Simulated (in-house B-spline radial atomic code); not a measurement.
**RPA and G0W0 on Hartree-Fock: Lr+**

Configuration [Rn] 5f14 7s2, mean-field start Hartree-Fock. Computed with a B-spline radial code for spherical atoms: all electrons, scalar-relativistic (spin-free one-electron X2C), finite nucleus, each spin shell either full or empty, empty states to l = 9 with an (l + 1/2)⁻⁴ tail; G0W0 by contour deformation at full frequency.

Without the two-electron picture change, the correlation of inner shells comes somewhat too large for so heavy an element.

Command:
```bash
python run_gw.py task.json out
```
Settings (radii: box in bohr, nucleus in fm):
```
Z                        103
electrons                102
configuration            [Rn] 5f14 7s2
hamiltonian              x2c
method                   hf
lmax                     9
rms_radius               5.94651
spin_polarised           False
box_radius               23.78
intervals                69
ion_configuration        [Rn] 5f14 7s1
```

Cost of the run: 22 s on 1 thread of Arm Neoverse V2 (shared host).

Energies (hartree):

```json
{"term": "mean-field total", "value": "-37543.38627"}
{"term": "Hartree-Fock functional on these orbitals", "value": "-37543.38627"}
{"term": "direct second order", "value": "-10.599"}
{"term": "second-order exchange", "value": "2.5609"}
{"term": "SOSEX correction", "value": "2.42"}
```

What is the RPA correlation energy, and what remains with SOSEX?

RPA gives -9.3591 hartree (-2.5 eV per electron); RPA + SOSEX gives -6.9391, and the second-order doubles (MP2) -8.0383 hartree. RPA lacks exchange-type terms and so overcorrelates at short range.

Quasi-particle levels (eV):

```tsv
level	occupied	mean field	Σx - vxc	Σc	QP weight	G0W0
7s	yes	-13.202	0.00	?	?	?
5f	yes	-29.015	0.00	1.39	0.920	-27.623
7p	no	-3.592	0.00	-0.62	0.965	-4.217
```

G0W0 = mean field + (Σx - vxc) + Σc, with Σc (partial-wave tail included) taken at the quasi-particle energy. Only the outer levels were computed. Levels of low weight are left out.

Where does G0W0 put 7s?

At -14.520 eV, with Σc = -1.32 eV and a quasi-particle weight of 0.957. The tabulated removal energy is 14.54 ± 0.04 eV (NIST, tabulated theory); the calculation leaves out spin-orbit coupling, Breit and QED terms, and what these don't explain is the method's own error.

What does it cost to remove one electron (to [Rn] 5f14 7s1) by differences of total energies, each species on its own start (correlation terms add to the Hartree-Fock functional)?

Hartree-Fock functional 13.016 eV, + RPA 14.320 eV, + RPA + SOSEX 14.057 eV, + second order 14.754 eV. Tabulated: 14.54 ± 0.04 eV (NIST, tabulated theory); the calculation leaves out spin-orbit coupling, Breit and QED terms, and what these don't explain is the method's own error.
